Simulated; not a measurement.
Bh15+, 92 electrons, occupied as [Xe] 4f14 5d10 5f6 6s1 6p6 6d1 (not the ground configuration). Calculated with a radial shooting solver on a logarithmic mesh with Libxc functionals: scalar-relativistic Kohn-Sham, BLYP, spin-polarised, spherical densities, finite nucleus; open shells are filled with parallel spins first (spin-orbit coupling, left out, can overturn this in heavy ions); Fermi nuclear charge, rms radius 5.97 fm (estimated from 0.836 A^(1/3) + 0.57 fm).

Normalised radial functions P(r) = r R(r), r in bohr:

r	5f up	6p down
0.0009576	0.0000	0.0056
0.001277	0.0000	0.0087
0.001703	0.0000	0.0135
0.002272	0.0000	0.0207
0.00303	0.0000	0.0318
0.004009	0.0000	0.0476
0.005348	0.0001	0.0711
0.007132	0.0001	0.1038
0.009513	0.0004	0.1465
0.01259	0.0011	0.1954
0.01679	0.0029	0.2442
0.02239	0.0078	0.2714
0.02986	0.0197	0.2447
0.03983	0.0475	0.1304
0.0527	0.1044	-0.0682
0.07029	0.2148	-0.2892
0.09375	0.3925	-0.3601
0.125	0.6130	-0.1271
0.1654	0.7678	0.2970
0.2207	0.6867	0.4982
0.2943	0.2222	0.0887
0.3925	-0.5274	-0.5770
0.5236	-1.1753	-0.5938
0.6927	-1.3261	0.2428
0.9239	-0.9743	1.0861
1.232	-0.4644	1.0841
1.644	-0.1317	0.5219
2.175	-0.0205	0.1271
2.9	-0.0013	0.0122
3.869	0.0000	0.0004

5f up: eigenvalue -337.07 eV, 1 radial node at r = 0.323 bohr, <r> = 0.716 bohr, 90 % of the charge inside 1.05 bohr. 6p down: eigenvalue -295.99 eV, 4 radial nodes at r = 0.0483, 0.137, 0.305, 0.648 bohr, <r> = 1.09 bohr, 90 % of the charge inside 1.52 bohr.

The run behind this needed 0.43 s of wall time on one thread (processor not recorded).
